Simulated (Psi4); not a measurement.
C$_{2}$H$_{6}$Al$_{2}$F$_{4}$, singlet, geometry from GFN2-xTB (such geometries of metal compounds can be far from the true shape); CCSD(T)/STO-3G in Psi4 1.11.

The Psi4 input:
```
memory 2 GB

molecule mol {
0 1
  Al    1.255376   -0.045206    0.018415
  Al   -1.255429    0.045216    0.014302
  C    -0.083846    1.758546   -0.190752
  H     0.882344    2.036880    0.278913
  H    -0.801847    2.463166    0.254567
  H    -0.000856    2.031689   -1.249845
  F     1.958037    0.049307    1.503132
  F     2.192985    0.176484   -1.314017
  C     0.084464   -1.758670   -0.189330
  H    -0.883249   -2.036698    0.277372
  H     0.801012   -2.462998    0.258782
  H     0.004918   -2.032505   -1.248509
  F    -1.962915   -0.048327    1.496788
  F    -2.188700   -0.177345   -1.321026
}

set basis sto-3g
set reference rhf
set freeze_core true
set mp2_type conv
set scf_type pk
set puream true
set d_convergence 1e-8

energy('ccsd(t)')
print_variables()
```

It wrote (shortened):

```
   => Loading Basis Set <=

    Name: STO-3G
    Role: ORBITAL
    Keyword: BASIS

         ---------------------------------------------------------
                                   SCF
               by Justin Turney, Rob Parrish, Andy Simmonett
                          and Daniel G. A. Smith
                              RHF Reference
         ---------------------------------------------------------

  ==> Geometry <==

    Molecular point group: c1
    Full point group: C1

    Geometry (in Angstrom), charge = 0, multiplicity = 1:

       Center              X                  Y                   Z               Mass
    ------------   -----------------  -----------------  -----------------  -----------------
         AL           1.255394373988    -0.045209581037     0.007078060616    26.981538530000
         AL          -1.255410626012     0.045212418963     0.002965060616    26.981538530000
         C           -0.083827626012     1.758542418963    -0.202088939384    12.000000000000
         H            0.882362373988     2.036876418963     0.267576060616     1.007825032230
         H           -0.801828626012     2.463162418963     0.243230060616     1.007825032230
         H           -0.000837626012     2.031685418963    -1.261181939384     1.007825032230
         F            1.958055373988     0.049303418963     1.491795060616    18.998403162730
         F            2.193003373988     0.176480418963    -1.325353939384    18.998403162730
         C            0.084482373988    -1.758673581037    -0.200666939384    12.000000000000
         H           -0.883230626012    -2.036701581037     0.266035060616     1.007825032230
         H            0.801030373988    -2.463001581037     0.247445060616     1.007825032230
         H            0.004936373988    -2.032508581037    -1.259845939384     1.007825032230
         F           -1.962896626012    -0.048330581037     1.485451060616    18.998403162730
         F           -2.188681626012    -0.177348581037    -1.332362939384    18.998403162730

  Running in c1 symmetry.

  Rotational constants: A =      0.06487  B =      0.03235  C =      0.02944 [cm^-1]
  Rotational constants: A =   1944.85205  B =    969.96273  C =    882.51790 [MHz]
  Nuclear repulsion =  568.377505243844553

  Charge       = 0
  Multiplicity = 1
  Electrons    = 80
  Nalpha       = 40
  Nbeta        = 40

  ==> Algorithm <==

  SCF Algorithm Type is PK.
  DIIS enabled.
  MOM disabled.
  Fractional occupation disabled.
  Guess Type is SAD.
  Energy threshold   = 1.00e-08
  Density threshold  = 1.00e-08
  Integral threshold = 1.00e-12

  ==> Primary Basis <==

  Basis Set: STO-3G
    Blend: STO-3G
    Number of shells: 34
    Number of basis functions: 54
    Number of Cartesian functions: 54
    Spherical Harmonics?: true
    Max angular momentum: 1

  ==> Integral Setup <==

  Using in-core PK algorithm.
   Calculation information:
      Number of atoms:                  14
      Number of AO shells:              34
      Number of primitives:            102
      Number of atomic orbitals:        54
      Number of basis functions:        54

      Integral cutoff                 1.00e-12
      Number of threads:                 1

  Performing in-core PK
  Using 2206710 doubles for integral storage.
  We computed 135619 shell quartets total.
  Whereas there are 177310 unique shell quartets.

  ==> DiskJK: Disk-Based J/K Matrices <==

    J tasked:                  Yes
    K tasked:                  Yes
    wK tasked:                  No
    Schwarz Cutoff:          1E-12

  Minimum eigenvalue in the overlap matrix is 2.3960112185E-01.
  Reciprocal condition number of the overlap matrix is 9.9202731407E-02.
    Using symmetric orthogonalization.

  ==> Pre-Iterations <==

  SCF Guess: Superposition of Atomic Densities via on-the-fly atomic UHF (no occupation information).

   -------------------------
    Irrep   Nso     Nmo
   -------------------------
     A         54      54
[...]
  @RHF Final Energy:  -948.65847296546565
    Total Energy =                       -948.6584729654656485
[...]
     4        -0.281935879196640    2.498e-03    0.011797    0.043894    0.043894    0.146022
     5        -0.281999946560698    1.064e-03    0.011812    0.044211    0.044211    0.146246
     6        -0.282012082954227    2.780e-04    0.011820    0.044320    0.044320    0.146299
     7        -0.282011151067009    1.030e-04    0.011822    0.044350    0.044350    0.146307
     8        -0.282009890868406    3.827e-05    0.011823    0.044365    0.044365    0.146308
     9        -0.282010128676313    1.495e-05    0.011823    0.044371    0.044371    0.146309
    10        -0.282010011185468    6.205e-06    0.011823    0.044373    0.044373    0.146309
    11        -0.282009903568251    1.930e-06    0.011823    0.044373    0.044373    0.146309
    12        -0.282009833877039    7.207e-07    0.011823    0.044373    0.044373    0.146308
    13        -0.282009783800756    2.707e-07    0.011823    0.044373    0.044373    0.146308
    14        -0.282009779275969    9.133e-08    0.011823    0.044373    0.044373    0.146308

    Iterations converged.

    Largest TIA Amplitudes:
             16   0         0.0282959337
             16   2        -0.0242520241
             17   1         0.0239544477
             13   3         0.0228359540
             11   1         0.0204050541
              6   0         0.0192950204
             12   4         0.0182234138
             11   6         0.0148221101
             14   5        -0.0143955422
             12   5         0.0129711615

    Largest TIjAb Amplitudes:
     23  23   0   0        -0.0476647279
     10  10   7   7        -0.0350879833
     10  10   9   9        -0.0259779908
      9  10   9   7        -0.0247066436
     10   9   7   9        -0.0247066436
      9  10   7   9        -0.0243520994
     10   9   9   7        -0.0243520994
      9   9   7   7        -0.0235942086
      7   7   8   8        -0.0222996642
     23  23   2   2        -0.0199396749

    SCF energy       (wfn)                    = -948.658472965465648
    Reference energy (file100)                = -948.658472965465421

    Opposite-spin MP2 correlation energy      =   -0.191875117540712
    Same-spin MP2 correlation energy          =   -0.035072671512691
    Singles MP2 correlation energy            =   -0.000000000000000
    MP2 correlation energy                    =   -0.226947789053403
      * MP2 total energy                      = -948.885420754518805

    Opposite-spin CCSD correlation energy     =   -0.249412016191452
    Same-spin CCSD correlation energy         =   -0.032597763084517
    Singles CCSD correlation energy           =    0.000000000000000
    CCSD correlation energy                   =   -0.282009779275969
      * CCSD total energy                     = -948.940482744741416

            **************************
            *                        *
            *        CCTRIPLES       *
            *                        *
            **************************

    Wave function   =    CCSD_T
    Reference wfn   =      RHF

    Nuclear Rep. energy (wfn)                =  568.377505243844553
    SCF energy          (wfn)                = -948.658472965465648
    Reference energy    (file100)            = -948.658472965465421
    CCSD energy         (file100)            =   -0.282009779275969
    Total CCSD energy   (file100)            = -948.940482744741416

    Number of ijk index combinations:             2600
    Approx. words needed per explicit thread:           10976
    Number of threads for explicit ijk threading:    1

    MKL num_threads set to 1 for explicit threading.

    (T) energy                                =   -0.010414438605035
      * CCSD(T) total energy                  = -948.950897183346456

  Variable Map:
  ----------------------------------------------------------------------------
[...]
  Array Variable Map:
  ----------------------------------------------------------------------------
[...]
[...]
```
